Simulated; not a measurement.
A set of 12 reactions (substitution), with CCSD(T)/CBS values in kJ/mol:

```
                                                                                    reaction     ΔE
              `C[CH]1[NH][AlH]1` + `CO[Si](N)(F)Cl` → `CN[Si](F)(Cl)OC` + `[CH2]1[NH][AlH]1`   47.4
                                                    `CC(=N)C[SeH]` + H–F → `CC(=N)CF` + H₂Se   45.0
                                           `O=CCC1CO1` + `N[SiH3]` → `O=CN[SiH3]` + `CC1CO1`  -59.5
                    `C[C](=N)[AlH2]` + `O[SiH2][SiH2]O` → `CO[SiH2][SiH2]O` + `N=[CH][AlH2]`   80.6
                                `C[O][AlH][NH2]` + `OC1NCS1` → `CN1CSC1O` + `[NH2][AlH][OH]`  -71.6
                                                 `O=C(S)C[SeH]` + NH₃ → `NC(=O)S` + `C[SeH]`  -24.9
               `CC[O][GeH]([CH3])[F]` + `[OH][SnH3]` → `CC[O][SnH3]` + `[CH3][GeH]([OH])[F]`    0.7
`CN[SiH2][SiH2]N` + `[F][Zr]([F])([Cl])[SeH]` → `C[Se][Zr]([F])([F])[Cl]` + `N[SiH2][SiH2]N`  -36.0
                   `[CH3][In]([OH])[OH]` + `[SH][Mg][SH]` → `C[S][Mg][SH]` + `[OH][InH][OH]`   65.0
                                       `N#[C][GeH2][C]#N` + `OCO` → `N#COCO` + `N#[C][GeH3]`   98.9
                                             `CBCCF` + `N[SiH](O)F` → `N[SiH](F)OCF` + `CBC`   23.2
                                   `CO[CH2][GaH2]` + `C/N=C\N` → `C/N=C/NC` + `O[CH2][GaH2]`  -18.7
```

Gas-phase electronic energies from the program, PBE0-D4/def2-TZVP geometries. CBS: MP2 limit from def2 TZ/QZ plus the TZ coupled-cluster correction, frozen cores. This one scheme is used for every species. Double bonds are as drawn, so ΔE can hold a change between cis and trans. DFT in def2-TZVPP. Elements past krypton have def2 core potentials. For Ga, Ge, In, Mg, Se, Sn, Zr outer-core shells are correlated without core-valence functions, which leaves a few kJ/mol of doubt a bond. Scalar relativity is left out up to krypton. One conformer a species, not always the lowest. Close contacts that the SMILES don't draw, and that count in the energies: H···Zr 2.72 Å in `C[Se][Zr]([F])([F])[Cl]`.

Question: Give the mean, mean absolute and largest difference (level minus CCSD(T)/CBS, kJ/mol) for: r2SCAN-D4, PBE0-D4, ωB97X-V, ωB97M-V, B2PLYP, PBE, r2SCAN, SCS-MP2/def2-TZVPP, CCSD/def2-TZVPP, CCSD(T)/def2-TZVPP, HF/def2-QZVPP, HF/CBS(def2), MP2/CBS(def2), CCSD/CBS(def2). (Estimate.)

Answer: the program gave:
```
             level  mean  mean absolute  largest
         r2SCAN-D4  -5.7            7.7    -24.3
           PBE0-D4  -4.6            6.8    -21.8
           ωB97X-V  -5.0            7.6    -19.2
           ωB97M-V  -3.5            5.2    -15.2
            B2PLYP  -3.9            5.8    -14.5
               PBE  -6.0            8.6    -28.3
            r2SCAN  -5.9            8.1    -24.4
SCS-MP2/def2-TZVPP  -0.7            1.7     -4.6
   CCSD/def2-TZVPP  -1.3            3.2     -8.5
CCSD(T)/def2-TZVPP  -1.1            1.6     -4.3
     HF/def2-QZVPP  -7.1           13.7    -35.1
      HF/CBS(def2)  -7.1           13.7    -35.1
     MP2/CBS(def2)   1.8            5.1     15.0
    CCSD/CBS(def2)  -0.3            1.8     -4.2
```

The largest T1 diagnostic in the set is 0.017, for `[OH][InH][OH]` (customary mark 0.02).

CCSD(T)/CBS is a level of theory with its own doubt, and the functionals carry their triple-zeta basis error, so these figures describe this set and don't rank the functionals.

Wall times of runs on species here (2 to 15 atoms): PBE0-D4/def2-TZVPP single point (48 runs), 0.15 to 12 s each on 2 to 4 threads, plus one NVIDIA H100 GPU for 6 of the runs; wB97X-V/def2-TZVPP single point (48 runs), 0.4 to 21 s each on 2 to 4 threads, plus one NVIDIA H100 GPU for 6 of the runs; wB97M-V/def2-TZVPP single point (48 runs), 0.55 to 23 s each on 2 to 4 threads, plus one NVIDIA H100 GPU for 6 of the runs; CCSD(T)/def2-QZVPP single point (12 runs), 0.75 s to 2.1 min each on 2 to 4 threads, plus one NVIDIA H100 GPU for 6 of the runs; PBE0-D4/def2-TZVP relaxation (48 runs), 0.76 s to 1.9 min each on 2 to 4 threads, plus one NVIDIA H100 GPU for 6 of the runs; PBE0-D4/def2-TZVP vibrational analysis (37 runs), 1.2 s to 3.6 min each on 2 to 4 threads, plus one NVIDIA H100 GPU for one of the runs. They ran on various AMD EPYC, Arm Neoverse and Intel Xeon processors (where recorded). Some hosts and some GPUs were shared, and the program was a development build.
